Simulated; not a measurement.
The numbers below are computed, except where a source is named.
All-electron atom: the platinum ion Pt+ in [Kr] 4d10 4f14 5s1.5 5p6 5d9 6p0.5 (fractional occupations, a model configuration). Code: a radial shooting solver on a logarithmic mesh with Libxc functionals. Model: scalar-relativistic Kohn-Sham, PBE, spin-polarised, spherical densities, finite nucleus; open shells are filled with parallel spins first (spin-orbit coupling, left out, can overturn this in heavy ions); Fermi nuclear charge, rms radius 5.427 fm.

Radial electron density D(r) = 4 pi r^2 rho(r):

| r (bohr) | D(r) (e/bohr) | spin D(r) |
|---|---|---|
| 0.002242 | 30.35 | 0.00937 |
| 0.00261 | 36.77 | 0.0112 |
| 0.003062 | 44.54 | 0.0133 |
| 0.003565 | 52.83 | 0.0155 |
| 0.004184 | 62.35 | 0.0178 |
| 0.00487 | 71.86 | 0.0198 |
| 0.005715 | 81.90 | 0.0215 |
| 0.006654 | 90.87 | 0.0224 |
| 0.007808 | 98.93 | 0.0223 |
| 0.00909 | 104.5 | 0.0208 |
| 0.01067 | 107.6 | 0.0176 |
| 0.01242 | 107.5 | 0.0133 |
| 0.01457 | 104.6 | 0.00803 |
| 0.01697 | 100.5 | 0.00366 |
| 0.01975 | 96.71 | 0.00175 |
| 0.02318 | 95.78 | 0.00469 |
| 0.02698 | 99.85 | 0.0138 |
| 0.03166 | 110.0 | 0.0300 |
| 0.03686 | 123.7 | 0.0486 |
| 0.04326 | 137.7 | 0.0654 |
| 0.05036 | 145.3 | 0.0722 |
| 0.0591 | 143.2 | 0.0673 |
| 0.0688 | 132.6 | 0.0584 |
| 0.08074 | 119.2 | 0.0619 |
| 0.09399 | 113.1 | 0.0915 |
| 0.1103 | 118.5 | 0.142 |
| 0.1284 | 129.7 | 0.172 |
| 0.1507 | 134.8 | 0.138 |
| 0.1754 | 123.7 | 0.0491 |
| 0.2059 | 99.01 | -0.0144 |
| 0.2397 | 78.40 | 0.0524 |
| 0.2812 | 73.07 | 0.244 |
| 0.3274 | 80.85 | 0.379 |
| 0.3842 | 86.95 | 0.310 |
| 0.4473 | 79.70 | 0.105 |
| 0.5207 | 61.59 | 0.0164 |
| 0.6111 | 41.42 | 0.255 |
| 0.7114 | 28.71 | 0.722 |
| 0.8348 | 22.49 | 1.18 |
| 0.9718 | 19.60 | 1.36 |
| 1.14 | 16.39 | 1.27 |
| 1.328 | 12.58 | 1.03 |
| 1.558 | 8.568 | 0.756 |
| 1.814 | 5.473 | 0.551 |
| 2.129 | 3.187 | 0.404 |
| 2.478 | 1.802 | 0.313 |
| 2.908 | 0.9377 | 0.246 |
| 3.385 | 0.4853 | 0.191 |
| 3.973 | 0.2364 | 0.136 |
| 4.625 | 0.1162 | 0.0868 |
| 5.427 | 0.05166 | 0.0454 |
| 6.318 | 0.02109 | 0.0200 |
| 7.414 | 0.006607 | 0.00649 |
| 8.632 | 0.001661 | 0.00165 |
| 10.13 | 0.0002733 | 0.000273 |

D(r) has 4 maxima, at r = 0.0115, 0.0528, 0.147, 0.384 bohr, and minima at 0.0221, 0.0947, 0.272 bohr, inside which lie 1.88, 11.02, 30.05 electrons.

Timing: the calculation behind this took 0.38 s (wall time) on one thread (processor not recorded).
